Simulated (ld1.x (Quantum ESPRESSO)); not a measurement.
## Sr: excitation energies, all-electron against TM

| Item | Value |
| --- | --- |
| Element | Sr (Z = 38) |
| Generator | ld1.x (Quantum ESPRESSO) 7.5 |
| Type | norm-conserving Troullier–Martins (Kleinman–Bylander form) |
| Functional | PBE |
| Relativity | fully relativistic |
| Frozen core | [Kr] |
| Valence charge | 2 |
| Reference configuration | 4d0 5s1 5p0 (charge +1) |
| Partial waves | 5s (bound): rc 3.00 bohr; 4d (bound, empty): rc 2.90 bohr; 5p (bound, empty): rc 3.90 bohr |
| Local potential | the p channel |
| Core correction | none |

Open shells are filled in proportion to 2j + 1 (rel_dist='average').

Energies are relative to the spin-unpolarised reference configuration 4d0 5s1 5p0; without spin polarisation the order of configurations can differ from experiment. The p channel is local and has no spin–orbit splitting in the pseudo-atom. The frozen-core shift is the all-electron ΔE with the core orbitals held at their reference shape minus the fully relaxed ΔE.

```json
{"valence configuration": "4d0 5s2 5p0", "charge": "0", "ΔE all-electron (eV)": "-5.885", "error AE − PS (meV)": "+25", "frozen-core shift (meV)": "+9.6"}
{"valence configuration": "4d0 5s1.5 5p0", "charge": "+0.5", "ΔE all-electron (eV)": "-3.546", "error AE − PS (meV)": "+11", "frozen-core shift (meV)": "+3.5"}
{"valence configuration": "4d0 5s1 5p1", "charge": "0", "ΔE all-electron (eV)": "-3.587", "error AE − PS (meV)": "+2.8", "frozen-core shift (meV)": "+1.2"}
{"valence configuration": "4d0 5s0 5p2", "charge": "0", "ΔE all-electron (eV)": "-1.181", "error AE − PS (meV)": "+28", "frozen-core shift (meV)": "+3.1"}
{"valence configuration": "4d1 5s0 5p0", "charge": "+1", "ΔE all-electron (eV)": "1.765", "error AE − PS (meV)": "+663", "frozen-core shift (meV)": "+47"}
{"valence configuration": "4d1 5s1 5p0", "charge": "0", "ΔE all-electron (eV)": "-3.560", "error AE − PS (meV)": "+400", "frozen-core shift (meV)": "+49"}
{"valence configuration": "4d0.5 5s1.5 5p0", "charge": "0", "ΔE all-electron (eV)": "-4.739", "error AE − PS (meV)": "+188", "frozen-core shift (meV)": "+28"}
```

Levels in the configuration 4d0 5s1.5 5p0:

```json
{"level": "5s j=1/2", "all-electron (eV)": "-5.859", "pseudo (eV)": "-5.890"}
```

Time and hardware: the run behind this took 3.6 s of wall time on one thread (processor not recorded).
